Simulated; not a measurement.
## Molecular dynamics of C2H10AlBSSi

Input file:

```yaml
crystal:
  periodic: [false, false, false]
  atoms:
    - { symbol: B, position_ang: [-1.550131, -1.347406, 1.146659] }
    - { symbol: Al, position_ang: [0.451512, -1.493895, 1.325553] }
    - { symbol: Si, position_ang: [1.928467, -0.198177, 0.110304] }
    - { symbol: C, position_ang: [1.190931, 1.256341, -0.872316] }
    - { symbol: S, position_ang: [-0.166501, 0.836564, -2.04934] }
    - { symbol: C, position_ang: [-1.520115, 0.764068, -0.851957] }
    - { symbol: H, position_ang: [-2.19645, -0.675134, 1.860895] }
    - { symbol: H, position_ang: [-2.178042, -2.051651, 0.447169] }
    - { symbol: H, position_ang: [1.060614, -2.477965, 2.291996] }
    - { symbol: H, position_ang: [2.958204, 0.401774, 0.939005] }
    - { symbol: H, position_ang: [2.652036, -0.986687, -0.868803] }
    - { symbol: H, position_ang: [1.982021, 1.711596, -1.488606] }
    - { symbol: H, position_ang: [0.835302, 2.052399, -0.197651] }
    - { symbol: H, position_ang: [-2.470498, 0.593535, -1.379538] }
    - { symbol: H, position_ang: [-1.390179, -0.087469, -0.126291] }
    - { symbol: H, position_ang: [-1.610272, 1.67951, -0.242879] }
basis:
  gaussian: { orbitals: STO-3G }
hamiltonian:
  xc: b3lyp
  dispersion: d4
md:
  timestep: 0.25
  n_steps: 241
  ensemble: nvt_nose_hoover
  temperature: 500.0
  initial_velocities: maxwell_boltzmann
  seed: 666214
  nose_hoover: { tau: 100.0, chain_length: 5 }
  temperature_schedule:
    - { n_steps: 59, end_temperature: 500.0 }
    - { n_steps: 181, end_temperature: 10.0 }
```

Launched with:

```bash
$ dft run input.yaml --threads 1 --pin off --max-ram 2048MiB --backend cpu --events-out ev --progress --plain --runs-dir out
```

It starts from a relaxed structure.

Output, in part (one step line in 9, the closing report, with atoms numbered from 0):

```
md step     0: t =     0.00 fs  T =   500.0 K (target 500.0 K)  F+E_penalty+E_count = -27899.12337652 eV  E_kin = 0.904820 eV  conserved = -27898.21855652 eV  (23 SCF iters)
md step     9: t =     2.25 fs  T =   311.2 K (target 500.0 K)  F+E_penalty+E_count = -27898.78039787 eV  E_kin = 0.563169 eV  conserved = -27898.21725686 eV  (21 SCF iters)
md step    18: t =     4.50 fs  T =   296.7 K (target 500.0 K)  F+E_penalty+E_count = -27898.75442720 eV  E_kin = 0.537005 eV  conserved = -27898.21763829 eV  (21 SCF iters)
md step    27: t =     6.75 fs  T =   310.8 K (target 500.0 K)  F+E_penalty+E_count = -27898.77991990 eV  E_kin = 0.562491 eV  conserved = -27898.21811839 eV  (22 SCF iters)
md step    36: t =     9.00 fs  T =   174.9 K (target 500.0 K)  F+E_penalty+E_count = -27898.53253488 eV  E_kin = 0.316553 eV  conserved = -27898.21715184 eV  (20 SCF iters)
md step    45: t =    11.25 fs  T =   267.5 K (target 500.0 K)  F+E_penalty+E_count = -27898.70013862 eV  E_kin = 0.484012 eV  conserved = -27898.21803722 eV  (21 SCF iters)
md step    54: t =    13.50 fs  T =   227.0 K (target 500.0 K)  F+E_penalty+E_count = -27898.62533221 eV  E_kin = 0.410713 eV  conserved = -27898.21759746 eV  (21 SCF iters)
md step    63: t =    15.75 fs  T =   205.3 K (target 490.5 K)  F+E_penalty+E_count = -27898.58507653 eV  E_kin = 0.371606 eV  conserved = -27898.21753997 eV  (22 SCF iters)
md step    72: t =    18.00 fs  T =   275.5 K (target 466.2 K)  F+E_penalty+E_count = -27898.71084492 eV  E_kin = 0.498548 eV  conserved = -27898.21783705 eV  (22 SCF iters)
md step    81: t =    20.25 fs  T =   297.8 K (target 441.8 K)  F+E_penalty+E_count = -27898.74890510 eV  E_kin = 0.538924 eV  conserved = -27898.21761302 eV  (22 SCF iters)
md step    90: t =    22.50 fs  T =   325.2 K (target 417.4 K)  F+E_penalty+E_count = -27898.79625002 eV  E_kin = 0.588411 eV  conserved = -27898.21783610 eV  (21 SCF iters)
md step    99: t =    24.75 fs  T =   316.8 K (target 393.1 K)  F+E_penalty+E_count = -27898.77839962 eV  E_kin = 0.573378 eV  conserved = -27898.21764306 eV  (20 SCF iters)
md step   108: t =    27.00 fs  T =   303.7 K (target 368.7 K)  F+E_penalty+E_count = -27898.75196431 eV  E_kin = 0.549552 eV  conserved = -27898.21768185 eV  (22 SCF iters)
md step   117: t =    29.25 fs  T =   280.5 K (target 344.3 K)  F+E_penalty+E_count = -27898.70757744 eV  E_kin = 0.507583 eV  conserved = -27898.21787155 eV  (22 SCF iters)
md step   126: t =    31.50 fs  T =   198.0 K (target 320.0 K)  F+E_penalty+E_count = -27898.55561473 eV  E_kin = 0.358328 eV  conserved = -27898.21739506 eV  (22 SCF iters)
md step   135: t =    33.75 fs  T =   241.5 K (target 295.6 K)  F+E_penalty+E_count = -27898.63289687 eV  E_kin = 0.437108 eV  conserved = -27898.21799898 eV  (21 SCF iters)
md step   144: t =    36.00 fs  T =   195.6 K (target 271.2 K)  F+E_penalty+E_count = -27898.54689988 eV  E_kin = 0.353971 eV  conserved = -27898.21752691 eV  (22 SCF iters)
md step   153: t =    38.25 fs  T =   220.5 K (target 246.9 K)  F+E_penalty+E_count = -27898.58985362 eV  E_kin = 0.399064 eV  conserved = -27898.21745574 eV  (20 SCF iters)
md step   162: t =    40.50 fs  T =   318.9 K (target 222.5 K)  F+E_penalty+E_count = -27898.76556183 eV  E_kin = 0.577159 eV  conserved = -27898.21823547 eV  (22 SCF iters)
md step   171: t =    42.75 fs  T =   200.4 K (target 198.1 K)  F+E_penalty+E_count = -27898.54719097 eV  E_kin = 0.362594 eV  conserved = -27898.21718666 eV  (21 SCF iters)
md step   180: t =    45.00 fs  T =   266.0 K (target 173.8 K)  F+E_penalty+E_count = -27898.66439402 eV  E_kin = 0.481327 eV  conserved = -27898.21799095 eV  (21 SCF iters)
md step   189: t =    47.25 fs  T =   234.8 K (target 149.4 K)  F+E_penalty+E_count = -27898.60505353 eV  E_kin = 0.424969 eV  conserved = -27898.21751649 eV  (21 SCF iters)
md step   198: t =    49.50 fs  T =   252.7 K (target 125.1 K)  F+E_penalty+E_count = -27898.63553528 eV  E_kin = 0.457287 eV  conserved = -27898.21763796 eV  (22 SCF iters)
md step   207: t =    51.75 fs  T =   267.2 K (target 100.7 K)  F+E_penalty+E_count = -27898.66022756 eV  E_kin = 0.483499 eV  conserved = -27898.21793117 eV  (21 SCF iters)
md step   216: t =    54.00 fs  T =   211.7 K (target 76.3 K)  F+E_penalty+E_count = -27898.55841788 eV  E_kin = 0.383124 eV  conserved = -27898.21734795 eV  (21 SCF iters)
md step   225: t =    56.25 fs  T =   261.7 K (target 52.0 K)  F+E_penalty+E_count = -27898.64968490 eV  E_kin = 0.473583 eV  conserved = -27898.21809336 eV  (22 SCF iters)
md step   234: t =    58.50 fs  T =   177.6 K (target 27.6 K)  F+E_penalty+E_count = -27898.49815172 eV  E_kin = 0.321417 eV  conserved = -27898.21724604 eV  (20 SCF iters)
md step   241: t =    60.25 fs  T =   258.1 K (target 10.0 K)  F+E_penalty+E_count = -27898.64752087 eV  E_kin = 0.467018 eV  conserved = -27898.21783335 eV  (24 SCF iters)
Total energy: -27898.64775368 eV, -1025.2563945650 hartree
Atom 0 at    -1.573548    -1.275669     0.978355 Å, force     0.210977     0.234825    -0.239780 eV/Å
Atom 1 at     0.462621    -1.398183     1.226768 Å, force    -1.032191    -0.234782     0.156872 eV/Å
Atom 2 at     2.010825    -0.214852     0.058757 Å, force     0.790995     0.946049     1.241363 eV/Å
Atom 3 at     1.155802     1.290570    -0.727077 Å, force    -0.157467    -0.565142    -1.174796 eV/Å
Atom 4 at    -0.159145     0.652484    -1.906765 Å, force    -0.079226     0.214880    -0.004490 eV/Å
Atom 5 at    -1.640774     0.912303    -0.855194 Å, force     0.313436    -0.437644     1.295797 eV/Å
Atom 6 at    -2.368245    -0.964992     1.815350 Å, force     0.383628    -0.105076    -0.480146 eV/Å
Atom 7 at    -2.021152    -1.647498    -0.058145 Å, force    -0.044816    -0.233026     0.609181 eV/Å
Atom 8 at     0.992285    -2.396016     2.198306 Å, force     0.138955    -0.306911     0.247376 eV/Å
Atom 9 at     3.125644     0.258887     0.945114 Å, force    -0.797667    -0.241197    -0.745827 eV/Å
Atom 10 at     2.649678    -1.028985    -0.936635 Å, force     0.101300     0.064803    -0.457917 eV/Å
Atom 11 at     1.824226     1.996117    -1.259600 Å, force    -0.149643    -0.320687    -0.025929 eV/Å
Atom 12 at     0.587162     1.883358    -0.027589 Å, force    -0.040470     0.466328     0.936378 eV/Å
Atom 13 at    -2.538049     0.423162    -1.326794 Å, force     0.827826     0.231776     0.516225 eV/Å
Atom 14 at    -1.437945     0.463478     0.233112 Å, force    -0.634866     0.584397    -1.853460 eV/Å
Atom 15 at    -1.889416     1.986300    -0.689206 Å, force     0.169230    -0.298595    -0.020848 eV/Å
Dipole moment:    -0.008707     0.170682     0.078332 e Å
```

The run went to its last step. The conserved energy stayed within 0.095 meV per atom of its start (net change 0.045 meV per atom), so the integration is sound. The schedule's set-point averaged 170 K over the second half and the system 236 K, so it lags behind the ramp. A run of 0.06 ps of so small a system gives no equilibrium averages. Limits of this set-up: minimal basis.

The same pairs are bonded in the first frame and the last. Pairs count as bonded within 1.25 times the sum of covalent radii (0.12 Å more for H–H).

Last frame:

```xyz
16
Properties=species:S:1:pos:R:3
B -1.573 -1.276 0.978
Al 0.463 -1.398 1.227
Si 2.011 -0.215 0.059
C 1.156 1.291 -0.727
S -0.159 0.652 -1.907
C -1.641 0.912 -0.855
H -2.368 -0.965 1.815
H -2.021 -1.647 -0.058
H 0.992 -2.396 2.198
H 3.126 0.259 0.945
H 2.650 -1.029 -0.937
H 1.824 1.996 -1.260
H 0.587 1.883 -0.028
H -2.538 0.423 -1.327
H -1.438 0.464 0.233
H -1.889 1.986 -0.689
```

Run time: 15 min on 1 thread of Arm Neoverse V2, with other jobs on the host, peak memory 0.14 GiB.
